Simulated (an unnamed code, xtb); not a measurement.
A geometry optimisation of C4H4O2Zr with r2SCAN-D4/def2-SVP

The starting geometry of this gas-phase singlet is a given trial structure shaken by 0.3 Å.

```yaml
atoms:
  - { symbol: C, position_ang: [0.8352, -1.2493, -3.1135] }
  - { symbol: C, position_ang: [0.6392, -0.8156, -1.4148] }
  - { symbol: C, position_ang: [-1.1441, 1.6435, 0.8176] }
  - { symbol: C, position_ang: [-2.1449, 3.4171, 1.2203] }
  - { symbol: O, position_ang: [-0.8248, -1.8429, 1.1313] }
  - { symbol: O, position_ang: [2.1143, -0.4460, 1.2142] }
  - { symbol: Zr, position_ang: [-0.4374, -0.5281, 0.4118] }
  - { symbol: H, position_ang: [0.4119, -0.8105, -4.3634] }
  - { symbol: H, position_ang: [-1.1472, -2.1167, 1.9452] }
  - { symbol: H, position_ang: [2.3832, -1.2209, 1.7733] }
  - { symbol: H, position_ang: [-2.4117, 3.7169, 1.1539] }
```

**Question.** Guess where an optimisation with r2SCAN-D4/def2-SVP ends from this start.

**Answer.** It ends as a structure given below by its coordinates. Distances that change by over a tenth: C1–C2 (1.76 → 1.23 Å), C1–H8 (1.39 → 1.08 Å), C4–H11 (0.41 → 1.08 Å), O5–Zr7 (1.55 → 1.91 Å), O6–Zr7 (2.68 → 1.91 Å), Zr7–H9 (2.32 → 2.86 Å). Contacts that close: C3–C4 (2.08 → 1.23 Å).

The energy falls by 69.80 eV over 15 steps:

| step | E − E(last) (eV) |
| --- | --- |
| 1 | 69.801 |
| 3 | 9.665 |
| 4 | 4.635 |
| 6 | 1.042 |
| 7 | 0.563 |
| 9 | 0.018 |
| 10 | 0.010 |
| 12 | 0.000 |
| 13 | 0.000 |
| 15 | 0.000 |

Final geometry (Å):

```xyz
11

C     0.4227   -0.8769   -2.8967
C     0.2858   -0.7203   -1.6827
C    -1.0100    1.5444    0.8265
C    -1.5836    2.6229    0.9837
O    -1.0848   -1.7780    1.1751
O     1.7326   -0.3031    1.3008
Zr    0.0110   -0.3782    0.4779
H     0.5404   -1.0097   -3.9592
H    -1.4968   -2.5173    1.6274
H     2.5417   -0.4032    1.8071
H    -2.0854    3.5669    1.1161
```

From the same start GFN2-xTB reaches the same bonding as this run.

From so rough a start the end depends on the optimiser's path, so another program may land elsewhere. No frequencies were run, so the end isn't proven a minimum. Atoms past krypton carry core potentials, without spin–orbit terms. Run with the unnamed code, 67 s on 2 threads of Arm Neoverse V1, on a shared host.
